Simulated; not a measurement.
The numbers below are computed, except where a source is named.
Kinetic energies: the exact non-interacting value of the Kohn-Sham orbitals and orbital-free approximations, as 100 (|E| - |E exact|)/|E exact|, negative where the magnitude is too small. Species: Fe3+ [Ar] 3d5; Mg [Ne] 3s2; Au [Xe] 4f14 5d10 6s1; H 1s1; Sb [Kr] 4d10 5s2 5p3. Code: a radial shooting solver on a logarithmic mesh with Libxc functionals. Model: non-relativistic Kohn-Sham, PBE, spin-polarised, spherical densities, point nucleus. Every spin shell is full or empty, so the densities are truly spherical. Functionals are evaluated on that one density, not self-consistently.

functional,Fe3+,Mg,Au,H,Sb
exact (hartree),1260.47,199.594,17864.8,0.494812,6313.03
Thomas-Fermi,-6.54,-7.92,-4.65,-8.99,-5.26
von Weizsacker,-47.83,-33.74,-64.44,0.00,-58.72
TF + vW,+45.63,+58.34,+30.91,+91.01,+36.03
TF + vW/9,-0.75,-0.56,-0.69,+2.12,-0.67
LC94,0.00,+0.07,+0.01,+1.69,+0.07
revAPBEK,+0.37,+0.64,+0.17,+2.46,+0.30
Thakkar,-0.39,-0.03,-0.79,+1.92,-0.57
LKT,+25.17,+34.10,+15.98,+61.68,+19.04
DePristo-Kress,-0.07,-0.12,-0.21,+1.98,-0.09

Timing: 5 timed runs behind this needed 0.07 to 0.33 s of wall time each (median 0.16 s), on one thread (processor not recorded).
